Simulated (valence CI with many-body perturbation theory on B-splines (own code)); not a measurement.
Values are calculated unless marked as measured or tabulated.
## Level structure of No⁹⁶⁺

Level of theory: relativistic CI+MBPT: four valence electrons over a frozen Dirac-Fock core [He], a basis of 9 s, 9 p, 8 d, 6 f, 3 g, 1 h functions for each j, with the one-electron correlation potential Σ1 (screened to all orders), the two-electron term Σ2, the three-electron term Σ3, Breit, model QED; selected single and double excitations, second order for the rest, scaled by the run's own slope (own B-spline code, finite nucleus).

No measured spectrum was set against this ion. As an estimate, large intervals hold to a few tenths of a per cent, small ones and those within an open d or f shell to about a per cent.

Levels 1 to 39 of 39, with energies above the lowest level, (2s^2 2p1/2^2) J=0. "Leading %" is the weight of the configuration and term that name the level; weights of strongly mixed levels are sums over their largest components and can fall short, so below about 35 % the name and the second component can differ from the true leading terms, or belong to a minority configuration. In the jj column 3d3/2^4 stands for four electrons in 3d with j = 3/2.

```
No.  Configuration  Term  J  E (eV)  Leading %      g                Leading jj    Second component
  1        2s2.2p2    3P  0       0         67             2s^2 2p1/2^2 (100 %)     33 % 2s2.2p2 1S
  2        2s2.2p2    3P  1    6740        100  1.439  2s^2 2p1/2 2p3/2 (100 %)                    
  3        2s2.2p2    1D  2    6753         66  1.088  2s^2 2p1/2 2p3/2 (100 %)     34 % 2s2.2p2 3P
  4         2s.2p3   3P°  2    7263         50  1.430  2s 2p1/2^2 2p3/2 (100 %)     23 % 2s.2p3 5S°
  5         2s.2p3   1P°  1    7405         32  1.098  2s 2p1/2^2 2p3/2 (100 %)     29 % 2s.2p3 3D°
  6        2s2.2p2    3P  2   13572         66  1.260       2s^2 2p3/2^2 (99 %)     34 % 2s2.2p2 1D
  7        2s2.2p2    1S  0   13675         67              2s^2 2p3/2^2 (99 %)     33 % 2s2.2p2 3P
  8         2s.2p3   5S°  2   13974         51  1.515  2s 2p1/2 2p3/2^2 (100 %)     46 % 2s.2p3 3D°
  9         2s.2p3   3D°  3   14017        100  1.250  2s 2p1/2 2p3/2^2 (100 %)                    
 10         2s.2p3   3P°  0   14142        100         2s 2p1/2 2p3/2^2 (100 %)                    
 11         2s.2p3   3S°  1   14176         54  1.278  2s 2p1/2 2p3/2^2 (100 %)     44 % 2s.2p3 3D°
 12         2s.2p3   1D°  2   14177         74  1.004  2s 2p1/2 2p3/2^2 (100 %)     21 % 2s.2p3 3D°
 13         2s.2p3   3P°  1   14185         65  1.229  2s 2p1/2 2p3/2^2 (100 %)     33 % 2s.2p3 1P°
 14            2p4    3P  2   14730         67  1.265    2p1/2^2 2p3/2^2 (99 %)         33 % 2p4 1D
 15            2p4    1S  0   14835         66           2p1/2^2 2p3/2^2 (99 %)         34 % 2p4 3P
 16         2s.2p3   3P°  2   20906         50  1.412        2s 2p3/2^3 (100 %)     21 % 2s.2p3 5S°
 17         2s.2p3   1P°  1   21047         34  1.110        2s 2p3/2^3 (100 %)     27 % 2s.2p3 3D°
 18            2p4    3P  1   21523        100  1.439     2p1/2 2p3/2^3 (100 %)                    
 19            2p4    1D  2   21536         67  1.084     2p1/2 2p3/2^3 (100 %)         33 % 2p4 3P
 20      2s2.2p.3s   3P°  0   23290        100            2s^2 2p1/2 3s (100 %)                    
 21      2s2.2p.3s   3P°  1   23293         67  1.257     2s^2 2p1/2 3s (100 %)  33 % 2s2.2p.3s 1P°
 22      2s2.2p.3p    3D  1   23434         74  0.589  2s^2 2p1/2 3p1/2 (100 %)   22 % 2s2.2p.3p 1P
 23      2s2.2p.3p    3P  0   23529         66          2s^2 2p1/2 3p1/2 (99 %)   33 % 2s2.2p.3p 1S
 24      2s.2p2.3s    5P  1   23784         38  1.938     2s 2p1/2^2 3s (100 %)   33 % 2s.2p2.3s 3S
 25      2s.2p2.3s    3P  0   23854         66             2s 2p1/2^2 3s (99 %)   32 % 2s.2p2.3s 1S
 26      2s.2p2.3p   3P°  1   23945         33  1.270  2s 2p1/2^2 3p1/2 (100 %)  19 % 2s.2p2.3p 5D°
 27      2s.2p2.3p   3P°  0   23950         54         2s 2p1/2^2 3p1/2 (100 %)  38 % 2s.2p2.3p 5D°
 28      2s2.2p.3p    3D  2   25466         51  1.116  2s^2 2p1/2 3p3/2 (100 %)   33 % 2s2.2p.3p 1D
 29      2s2.2p.3p    3P  1   25468         50  1.489  2s^2 2p1/2 3p3/2 (100 %)   30 % 2s2.2p.3p 3S
 30      2s2.2p.3d   3F°  2   25562         75  0.715  2s^2 2p1/2 3d3/2 (100 %)  20 % 2s2.2p.3d 1D°
 31      2s2.2p.3d   3D°  1   25591         50  0.821  2s^2 2p1/2 3d3/2 (100 %)  33 % 2s2.2p.3d 1P°
 32      2s.2p2.3p   3P°  2   25959         37  1.447   2s 2p1/2^2 3p3/2 (95 %)  16 % 2s.2p2.3p 5P°
 33      2s.2p2.3p   3D°  1   25974         29  1.148  2s 2p1/2^2 3p3/2 (100 %)  22 % 2s.2p2.3p 1P°
 34      2s2.2p.3d   3F°  3   26026         45  1.069  2s^2 2p1/2 3d5/2 (100 %)  33 % 2s2.2p.3d 1F°
 35      2s2.2p.3d   3P°  2   26028         45  1.284   2s^2 2p1/2 3d5/2 (95 %)  34 % 2s2.2p.3d 3D°
 36      2s.2p2.3d    3D  1   26061         49  0.480  2s 2p1/2^2 3d3/2 (100 %)   32 % 2s.2p2.3d 5F
 37      2s.2p2.3d    3D  2   26064         30  1.060  2s 2p1/2^2 3d3/2 (100 %)   16 % 2s.2p2.3d 3F
 38      2s.2p2.3d    3D  3   26511         40  1.296  2s 2p1/2^2 3d5/2 (100 %)   15 % 2s.2p2.3d 5D
 39      2s.2p2.3d    3D  2   26533         27  1.043  2s 2p1/2^2 3d5/2 (100 %)   23 % 2s.2p2.3d 3F
```

The ionisation energy to 2s2.2p 2P°_1/2 of the next ion comes out as 40497 eV (NIST: 40500 ± 400 eV (theoretical)). All 39 levels together are meant to be complete up to 26614 eV.

Timing: the run behind this needed 19 s on one thread of Arm Neoverse V1. The host was shared with other jobs.
